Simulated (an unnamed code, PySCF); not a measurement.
System: InBr2, net charge 1, singlet state. 
Geometry from a B3LYP-D3(BJ)/def2-TZVP (unnamed code) optimisation:
```
In
Br 1 2.3685
Br 1 2.3685 2 180.00
```
Charge +1, spin multiplicity 1.

Property: vertical triplet-singlet gap (E(triplet) - E(singlet); each state is the SCF solution reached for its spin), in kJ/mol. Correlated levels leave the core frozen; radicals and triplets are spin-unrestricted; no spin-orbit term is included. The frozen core is the preceding noble-gas configuration, with the filled d and f shells of earlier blocks. Past Kr the def2 sets carry scalar-relativistic core potentials. Basis-set limits of correlation are two-point, X^-3; Hartree-Fock from the larger set. [CCSD(T)-MP2]/basis is that difference in the basis named.

```csv
level,program,vertical triplet-singlet gap (kJ/mol),minus last row
HF/def2-SVPD,unnamed code,357.0,-56.2
HF/def2-TZVPPD,unnamed code,356.4,-56.8
SVWN5/def2-TZVPD,unnamed code,292.4,-120.8
PBE/def2-TZVPD,unnamed code,295.7,-117.5
r2SCAN/def2-TZVPD,unnamed code,314.0,-99.2
B3LYP/def2-TZVPD,unnamed code,317.7,-95.5
BHLYP/def2-TZVPD,unnamed code,361.4,-51.8
M06-2X/def2-TZVPD,PySCF,385.3,-27.9
CAM-B3LYP/def2-TZVPD,unnamed code,353.9,-59.3
wB97M-V/def2-TZVPD,unnamed code,375.1,-38.1
wB97X-V/def2-TZVPD,unnamed code,381.9,-31.3
B2PLYP/def2-TZVPD,unnamed code,372.6,-40.6
MP2/def2-SVPD,unnamed code,413.1,-0.1
MP2/def2-TZVPPD,unnamed code,418.7,5.5
RI-MP2/def2-TZVPPD,unnamed code,418.6,5.4
"RI-MP2/CBS(def2-TZVPPD,def2-QZVPPD)",unnamed code,428.0,14.8
SCS-MP2/def2-SVPD,unnamed code,411.7,-1.5
SCS-MP2/def2-TZVPPD,unnamed code,417.9,4.7
CCSD(T)/def2-SVPD,unnamed code,397.3,-15.9
"RI-MP2/CBS(def2-TZVPPD,def2-QZVPPD)+[CCSD(T)-MP2]/def2-SVPD",unnamed code,412.3,-0.9
"RI-MP2/CBS(def2-TZVPPD,def2-QZVPPD)+[CCSD(T)-MP2]/def2-TZVPPD",unnamed code,413.2,0.0
```
